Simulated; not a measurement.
The nuclear charge of the nobelium ion No2+ is varied continuously with 100 electrons held in [Rn] 5f14. Calculated with a radial shooting solver on a logarithmic mesh with Libxc functionals: scalar-relativistic Kohn-Sham, PBEsol, spin-polarised, spherical densities, finite nucleus; Fermi nuclear charge, rms radius 5.9 fm (estimated from 0.836 A^(1/3) + 0.57 fm). By the Hellmann-Feynman theorem dE/dZ = E(electron-nucleus)/Z, the electronic potential at the nucleus (averaged over a nucleus of fixed radius). The scalar-relativistic energy here is not variational (the density holds large components alone), so the two differ by a part that grows with Z.

| Z | E (hartree) | E(electron-nucleus)/Z (hartree) | HOMO | e(HOMO) (eV) | <r> HOMO (bohr) |
|---|---|---|---|---|---|
| 101 | -35599.9377 | -909.510 | 5f | -6.973 | 1.141 |
| 101.1 | -35692.4278 | -911.160 | 5f | -8.216 | 1.129 |
| 101.2 | -35785.0892 | -912.812 | 5f | -9.501 | 1.118 |
| 101.3 | -35877.9221 | -914.465 | 5f | -10.824 | 1.108 |
| 101.4 | -35970.9266 | -916.121 | 5f | -12.182 | 1.098 |
| 101.5 | -36064.1031 | -917.778 | 5f | -13.573 | 1.089 |
| 101.6 | -36157.4517 | -919.438 | 5f | -14.995 | 1.080 |
| 101.7 | -36250.9726 | -921.099 | 5f | -16.447 | 1.071 |
| 101.8 | -36344.6662 | -922.763 | 5f | -17.927 | 1.063 |
| 101.9 | -36438.5326 | -924.429 | 5f | -19.435 | 1.055 |
| 102 | -36532.5721 | -926.098 | 5f | -20.969 | 1.047 |
| 102.1 | -36626.7850 | -927.768 | 5f | -22.528 | 1.040 |
| 102.2 | -36721.1715 | -929.441 | 5f | -24.112 | 1.033 |
| 102.3 | -36815.7319 | -931.117 | 5f | -25.720 | 1.026 |
| 102.4 | -36910.4665 | -932.795 | 5f | -27.352 | 1.019 |
| 102.5 | -37005.3755 | -934.475 | 5f | -29.006 | 1.012 |
| 102.6 | -37100.4592 | -936.159 | 5f | -30.683 | 1.006 |
| 102.7 | -37195.7179 | -937.844 | 5f | -32.382 | 0.9997 |
| 102.8 | -37291.1519 | -939.532 | 5f | -34.103 | 0.9936 |
| 102.9 | -37386.7615 | -941.223 | 5f | -35.844 | 0.9877 |
| 103 | -37482.5469 | -942.917 | 5f | -37.607 | 0.9819 |

The central difference of E at Z = 102 is -941.262 hartree, to compare with the third column; the second derivative is -17.3 hartree.

Cost: 21 timed runs behind this took 0.44 to 0.47 s of wall time each (median 0.46 s), on one thread (processor not recorded).
